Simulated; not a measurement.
`C[SiH]1CCO1` and `C[Si]1(F)CCO1` differ in one atom or group.

PBE0-D4/def2-TZVP geometries, multiplicity 1.

| property | `C[SiH]1CCO1` |
| --- | --- |
| HOMO energy (ωB97M-V/def2-TZVPP) / eV | -10.01 |
| HOMO energy (B3LYP/def2-TZVPP) / eV | -7.43 |
| HOMO energy (PBE0/def2-TZVPP) / eV | -7.65 |
| LUMO energy (PBE0/def2-TZVPP) / eV | 0.51 |
| size of the dipole moment (B3LYP/def2-TZVPP) / D | 1.76 |
| LUMO energy (PBE/def2-TZVPP) / eV | -0.39 |

Question: What does the change do to each property? (Best estimate.)

Answer: the program gave:
```json
{"property": "HOMO energy (ωB97M-V/def2-TZVPP) / eV", "`C[Si]1(F)CCO1`": "-10.44", "shift": "-0.43"}
{"property": "HOMO energy (B3LYP/def2-TZVPP) / eV", "`C[Si]1(F)CCO1`": "-7.91", "shift": "-0.48"}
{"property": "HOMO energy (PBE0/def2-TZVPP) / eV", "`C[Si]1(F)CCO1`": "-8.14", "shift": "-0.49"}
{"property": "LUMO energy (PBE0/def2-TZVPP) / eV", "`C[Si]1(F)CCO1`": "1.07", "shift": "0.56"}
{"property": "size of the dipole moment (B3LYP/def2-TZVPP) / D", "`C[Si]1(F)CCO1`": "2.35", "shift": "0.59"}
{"property": "LUMO energy (PBE/def2-TZVPP) / eV", "`C[Si]1(F)CCO1`": "0.22", "shift": "0.61"}
```

With PBE0 the HOMO falls by 0.49 eV and the LUMO rises by 0.56 eV, so the gap widens by about 1.05 eV. PBE moves the HOMO by -0.48 eV and ωB97M-V by -0.43 eV. Dipoles are sizes alone; their direction can turn.

B3LYP here is the variant with VWN-RPA as its local correlation; programs differ in this.

Positive LUMOs are unbound, so they and the gaps depend on the basis.

Wall-clock times of runs on species here (13 atoms): PBE0-D4/def2-TZVPP single point (2 runs), 2.2 to 3.4 s each on 2 to 4 threads, plus one NVIDIA H100 GPU for one of the runs; PBE0-D4/def2-TZVP relaxation (2 runs), 12 to 26 s each on 2 to 4 threads, plus one NVIDIA H100 GPU for one of the runs. They ran on AMD EPYC 7R13 or Arm Neoverse V1. The hosts and some GPUs were shared, and the program was a development build.
